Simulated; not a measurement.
Reactions of `CSCCS`.

Program: an electronic-structure code. Geometries: PBE0-D4/def2-TZVP. ΔE: electronic, gas phase. CCSD(T)/CBS adds triple-zeta CCSD(T) − MP2 to the extrapolated MP2 energy (def2 sets, frozen cores). This one scheme is used for every species, atoms too. For atomizations the MP2-based limit and the directly extrapolated one differ by several kJ/mol either way, and by 10 to 25 for some Ge, Se and Sn compounds, so smaller differences from it don't rank the levels. Functionals use def2-TZVPP. B3LYP here is the variant with VWN-RPA as its local correlation; programs differ in this. Open shells (•) are unrestricted, without spin–orbit coupling. Spin–orbit coupling would lower the free atoms: a little for C, S. For As outer-core shells are correlated without core-valence functions, so the limit isn't a true one: a few kJ/mol of doubt a bond, and 10 to 20 or more in all where bonds break to atoms. Scalar relativity is left out up to krypton. Each species was taken in one conformer, which may not be the lowest.

```
                                   reaction  PBE0-D4 (kJ/mol)  ωB97X-V (kJ/mol)  CCSD/CBS(def2) (kJ/mol)  B3LYP-D4 (kJ/mol)  CCSD(T)/CBS(def2) (kJ/mol)
 `CSCCS` + `C[AsH]C` → `C[As](C)C` + `SCCS`               -23               -24                      -28                -24                         -28
                          `CSCCS` → `CCSCS`                10                 9                        7                  8                           8
       `CSCCS` → `[CH2]` (triplet) + `CSCS`               436               449                      427                429                         439
                `CSCCS` + H₂ → `CCSC` + H₂S               -65               -68                      -73                -67                         -66
`CSCCS` + `O[SiH2]O` → `O[SiH2]OCS` + `CSC`                43                40                       48                 37                          49
               `CSCCS` → 3 C• + 8 H• + 2 S•              4726              4711                     4624               4687                        4693
```

Largest T1 diagnostic: 0.012, for `O[SiH2]OCS`.

Wall times of runs on species here (2 to 13 atoms): B3LYP-D4/def2-TZVPP single point (13 runs), 0.1 to 9 s each on 2 to 4 threads; wB97X-V/def2-TZVPP single point (13 runs), 0.15 to 14 s each on 2 to 4 threads; PBE0-D4/def2-TZVP relaxation (13 runs), 0.15 to 47 s each on 2 to 4 threads, plus one NVIDIA H100 GPU for one of the runs; PBE0-D4/def2-TZVP vibrational analysis (10 runs), 0.15 s to 3.7 min each on 2 to 4 threads. They ran on various AMD EPYC, Arm Neoverse and Intel Xeon processors (where recorded). Some hosts and some GPUs were shared, and the program was a development build.
